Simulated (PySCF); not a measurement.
**Gas-phase XPS of Cu(C2H4)F, computed**

Species: Cu(C2H4)F, C2H4CuF (singlet state).
Bonds: Cu1–C2, Cu1–C3, Cu1–F8, C2–C3. Hydrogens: H4, H5 on C2; H6, H7 on C3.

Computed, not measured: delta-SCF UKS SCAN, pcX-2 on the ionised atom (unc-x2c-TZVPall on a metal), pcseg-1 elsewhere, spin-free X2C (PySCF). Each binding energy is the total energy of the core-ionised species, with the hole localised on one atom, minus that of the ground state; both are solved self-consistently, so orbital relaxation is included.

What binding energy does each computed site have?

| atom(s) | bonded to | level | binding energy (eV) | 2p1/2 (eV) | count |
| --- | --- | --- | --- | --- | --- |
| Cu1 | F and 2 C | Cu 2p3/2 | 939.26 | 959.92 | 1 |
| C2/C3 | C, 2 H and Cu | C 1s | 291.75 | – | 2 |
| F8 | Cu | F 1s | 688.95 | – | 1 |

Which photon energy gives electrons from C 1s of C2/C3 a kinetic energy of 200 eV, and what is their de Broglie wavelength?

hν = 291.75 + 200 = 491.75 eV, recoil neglected; λ = 12.264 Å/√(E/eV) = 0.87 Å.

Which effective nuclear charge Zeff reproduces each element's mean 1s value in the hydrogen-like formula E = 13.606 eV × Zeff²?

C (Z = 6): mean 291.7 eV, Zeff = 4.63, Z − Zeff = 1.37; F (Z = 9): mean 689.0 eV, Zeff = 7.12, Z − Zeff = 1.88. Means run over the listed sites, weighted by atom count.

Atoms equivalent by their bonding share one computed value, that of the first of them. Spin–orbit coupling isn't in the SCF: each 2p doublet comes from a relaxed spin-free hole plus a matrix of the shell (mean-field spin–orbit coupling and the ground-state 2p splitting), with 2p3/2 averaged over its two sublevels. 2p1/2 minus 2p3/2 (ligand field included): Cu 20.66 eV. Satellites of the metal's 2p lines aren't described. Isolated species at its PBE0-D3(BJ)/def2-SVP geometry, gas phase. Metal 2p energies of this one-determinant scheme are less reliable than its 1s energies.

Hardware: Arm Neoverse V2, one thread, on a shared host. Cost: 18 s of wall time.
